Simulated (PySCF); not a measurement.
C₈H₆F (doublet state).
Z-matrix (Å and degrees, GFN2-xTB geometry), rows numbered from 1:
```
F 
C   1  1.3343
C   2  1.3136  1  130.40
C   3  1.4460  2  112.97  1  -177.15
C   4  1.5511  3  119.66  2    53.79
C   5  1.4612  4  120.39  3     0.42
C   6  1.3390  5  111.03  4   -56.37
C   7  1.4958  6  110.57  5     5.47
C   5  1.5078  4   59.22  3   -91.92
H   4  1.0786  3  119.73  2  -152.62
H   5  1.0801  4  114.74  9  -114.43
H   6  1.0750  5  122.74  4   124.27
H   7  1.0755  6  126.75  5   176.71
H   8  1.0863  2  113.85  1   -42.83
H   9  1.0778  4  124.78  5   114.45
```

The hyperfine couplings belong to this conformer and change with its torsions.

Identity: `FC1=[C][C@@H]2[C@@H]3C=C[C@H]1[C@H]23` [radical].

Computed with PySCF 2.14.0, UKS B3LYP, pcH-1 on C F H, non-relativistic, mean-field spin-orbit, GIAO. The structure is a single GFN2-xTB conformer in the gas phase; no vibrational or solvent corrections. A GFN2-xTB geometry isn't a minimum of the functional, and hyperfine couplings can be far from their values at a DFT geometry. The SCF solution wasn't tested for stability.

Question: What is the g tensor, term by term?

Answer: 
```
                    Δg (ppm)     1     2     3
relativistic mass correction  -158  -158  -158
            gauge correction    15    13     2
   orbital Zeeman/spin–orbit  -204  -131   413
                       total  -347  -276   257
```

So g = 2.00197, 2.00204, 2.00258 and g_iso = 2.00220; the tensor is close to axial: the two nearest values differ by 12 % of g3 − g1. 

Question: At 9.55 GHz, how far is the centre of the isotropic spectrum from where a free electron (g = 2.002319) resonates?

Answer: B = hν/(g μB) with μB/h = 13.99624 MHz/mT gives 340.77 mT for the free electron and 340.79 mT at g_iso, 0.02 mT higher.

Question: What are the electron Larmor frequencies g μB B/h along the three axes at 330 mT?

Answer: 9.2466, 9.2470, 9.2494 GHz for g1, g2 and g3, a range of 2.8 MHz.

Question: In a frozen sample, at which fields do the three g values resonate at 9.5, 34, 94 and 263 GHz (hyperfine left aside), and which band first spreads them over more than twice a line width of 0.3 mT?

Answer: 
```csv
band,GHz,B(g3) mT,B(g2) mT,B(g1) mT,spread mT
X,9.5,338.94,339.03,339.04,0.10
Q,34.0,1213.05,1213.37,1213.41,0.37
W,94.0,3353.72,3354.62,3354.74,1.01
J,263.0,9383.29,9385.79,9386.12,2.83
```

The spread grows in proportion to the frequency. W band is the first where it exceeds 0.6 mT.

The Mulliken spin populations are largest on C3 (+0.94), C9 (+0.09) and C2 (-0.08). No atom but C3 exceeds +0.15.

The HOMO–LUMO gaps are 6.11 eV among the α and 3.41 eV among the β orbitals.

The PySCF run behind this (15 atoms in its input) took 85 s of wall time on one thread of Arm Neoverse V2, with a peak memory of 0.98 GiB. The host was shared with other jobs.
